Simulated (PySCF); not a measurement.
Members of the series B-XY, Y = fluoro; each row names its spin state. Isolated molecules, 0 K electronic values unless said otherwise. One relaxed conformer stands for each flexible species; it need not be the lowest. Strings in code marks are SMILES.

Quantity: adiabatic spin-state energy, in kcal/mol. Levels without diffuse functions put anions too high.

Level 1: B3LYP/3-21G // B3LYP-D3(BJ)/def2-SVPD (PySCF)
Level 2: B3LYP/6-31G* // B3LYP-D3(BJ)/def2-SVPD (PySCF)
Level 3: BP86/6-31G* // B3LYP-D3(BJ)/def2-SVPD (PySCF)
Level 4: PBE/6-31G* // B3LYP-D3(BJ)/def2-SVPD (PySCF)

| species | level 1 | level 2 | level 3 | level 4 |
|---|---|---|---|---|
| `B[B-]F`: multiplicity 3 minus multiplicity 1 | 17.4 | 12.1 | 12.6 | 12.4 |
| `N[B-]F`: multiplicity 3 minus multiplicity 1 | 40.8 | 39.5 | 37.5 | 36.4 |
| `F[B-]Cl`: multiplicity 3 minus multiplicity 1 | 46.2 | 42.2 | 40.5 | 38.8 |
| `F[B-][SiH3]`: multiplicity 3 minus multiplicity 1 | 8.48 | 5.07 | 4.19 | 2.89 |
| `C#C[B-]F`: multiplicity 3 minus multiplicity 1 | -1.22 | -2.50 | -4.24 | -5.34 |
